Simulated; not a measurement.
The gradient vanishes at this geometry of SiBr2.

```xyz
3

Si     0.0000     0.0000    -0.9471
Br     1.7738     0.0000     0.4735
Br    -1.7738     0.0000     0.4735
```
Charge 0, spin multiplicity 1.

### Question
Is this stationary point a minimum or a saddle point for PBE/def2-TZVP, restricted? Give the evidence from the Hessian.

### Answer
Minimum. Modes (cm⁻¹): 115, 387, 389.
